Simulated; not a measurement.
Q: Isoelectronic series with 18 electrons, all held in the configuration [Ar], which need not be the ground one along the series. All-electron calculation, Dirac Kohn-Sham, BLYP, spin-unpolarised, spherical densities, finite nucleus; Fermi nuclear charge, rms radius of each element as measured or else 0.836 A^(1/3) + 0.57 fm. Program: a radial shooting solver on a logarithmic mesh with Libxc functionals. Total energies (hartree) and orbital eigenvalues (eV):

| ion | E (hartree) | 3p3/2 | 3p1/2 | 3s1/2 | 2p3/2 |
|---|---|---|---|---|---|
| Ar | -529.43808 | -10.0816 | -10.2594 | -24.1320 | -229.2358 |
| Fe8+ | -1252.26085 | -219.5784 | -221.5748 | -255.8379 | -879.7195 |
| Se16+ | -2301.38409 | -629.3365 | -637.6621 | -693.1409 | -1973.987 |
| Mo24+ | -3686.67809 | -1236.104 | -1259.830 | -1337.480 | -3507.848 |
| Sn32+ | -5422.40878 | -2041.138 | -2095.945 | -2197.053 | -5483.247 |
| Ce40+ | -7527.8051 | -3046.925 | -3157.713 | -3283.959 | -7903.927 |
| Dy48+ | -10028.3160 | -4256.808 | -4461.162 | -4614.676 | -10774.90 |
| W56+ | -12957.8241 | -5674.916 | -6027.911 | -6211.368 | -14102.29 |
| Pb64+ | -16361.5855 | -7306.160 | -7887.282 | -8103.844 | -17893.24 |
| Th72+ | -20300.8305 | -9156.248 | -10079.77 | -10332.57 | -22155.89 |
| Cf80+ | -24863.1460 | -11231.64 | -12663.18 | -12954.84 | -26898.98 |
| Fl96+ | -36418.3826 | -16087.97 | -19396.37 | -19741.96 | -37863.45 |

Estimate the row of Sg88+.

A: E (hartree) -30172.8588; 3p3/2 -13539.59; 3p1/2 -15723.51; 3s1/2 -16051.53; 2p3/2 -32131.81.

Timing: 13 timed runs behind this took 0.05 to 0.06 s of wall time each (median 0.05 s), on one thread (processor not recorded).
